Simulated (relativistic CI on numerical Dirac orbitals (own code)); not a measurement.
Calculated levels, Th³⁺

These numbers are calculated, not measured: Dirac-Coulomb-Breit CI, KLI orbitals optimised for each configuration, QED by a radiative potential, valence Slater integrals scaled by 0.7 (own radial code, finite nucleus).

CI space (outside the closed core [Rn]): 5f.

The lowest level is 5f 2F°_5/2, with 100 % of that term; Hund's rules for 5f give 2F° with J = 5/2, in agreement.

```
No.  Configuration  Term    J  E (cm⁻¹)    %  Landé g  jj configuration (%)
  1             5f   2F°  5/2       0.0  100    0.856           5f5/2 (100)
  2             5f   2F°  7/2    3835.4  100    1.143           5f7/2 (100)
```

Energies count from the lowest computed level; ° marks odd parity. Filled j subshells are mostly left out of the jj labels.

The mean weight of the leading LS term, summed over parents, in these 2 levels is 100 %, and that of the leading jj configuration (from the same eigenvectors) 100 %.

One configuration and one scale for all Slater integrals: terms of lower spin can come out thousands of cm⁻¹ low, and their order can be wrong. 1 of the 1 excited levels that our extract of the measured tables holds in this range could be paired (the sources list more); they are missed by 490 cm⁻¹ on average and 490 at most, and levels without a partner can miss by more.

Run time: the run behind this took 0.26 s (wall time) on one thread (processor not recorded).
